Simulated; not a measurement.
CH₆AlClOSi (`[CH3][Al]([Cl])[O][SiH3]`), 11 atoms. Total charge 0; spin multiplicity 1. All runs use 4 threads of a server CPU on a shared host. Correlated methods freeze the cores.

**Question.** How many basis functions does each run have, and how long does it take? RKS ωB97M-V/def2-SVP energy; RKS HSE06-D4/def2-TZVPP energy; RKS revPBE-D4/def2-TZVPP energy; RKS PBE0-D4/def2-TZVP frequencies; RHF-MP2/def2-QZVPP energy; RHF-CCSD(T)/def2-SVP energy; RKS PBE0-D4/def2-QZVPP energy; RKS PBE0-D4/def2-SVP energy; RKS ωB97M-V/def2-QZVPP energy; RHF-CCSD(T)/def2-TZVPP energy; direct RPA on PBE orbitals/def2-TZVPP energy; RKS r2SCAN-D4/def2-TZVPP energy and forces. (An estimate is asked.)

**Answer.** Computed: Other jobs shared the machine, so times are rough.

```
                                level                job  functions  wall time  peak host memory (GiB)
                 RKS PBE0-D4/def2-SVP             energy        112      1.4 s                    0.25
             RKS revPBE-D4/def2-TZVPP             energy        272      2.7 s                     0.4
                 RHF-CCSD(T)/def2-SVP             energy        112      4.2 s                     0.5
              RKS HSE06-D4/def2-TZVPP             energy        272      4.8 s                    0.85
                 RKS ωB97M-V/def2-SVP             energy        112      4.8 s                    0.38
             RKS r2SCAN-D4/def2-TZVPP  energy and forces        272      5.5 s                    0.43
direct RPA on PBE orbitals/def2-TZVPP             energy        272        6 s                    0.66
               RKS PBE0-D4/def2-QZVPP             energy        504       11 s                     2.1
                   RHF-MP2/def2-QZVPP             energy        504       23 s                       3
               RKS ωB97M-V/def2-QZVPP             energy        504       24 s                     2.5
               RHF-CCSD(T)/def2-TZVPP             energy        272      110 s                     6.6
                RKS PBE0-D4/def2-TZVP        frequencies        209    3.7 min                    0.66
```

HSE06 is defined as in plane-wave codes.

Wall times of runs on this molecule (11 atoms): PBE0-D4/def2-SVP single point, 1.4 s; PBE0-D4/def2-TZVPP single point, 4.2 s; wB97M-V/def2-SVP single point, 4.8 s; PBE0-D4/def2-QZVPP single point, 11 s; wB97M-V/def2-QZVPP single point, 24 s; PBE0-D4/def2-TZVP vibrational analysis, 3.7 min. They ran on 4 threads (processor not recorded). The program was a development build.
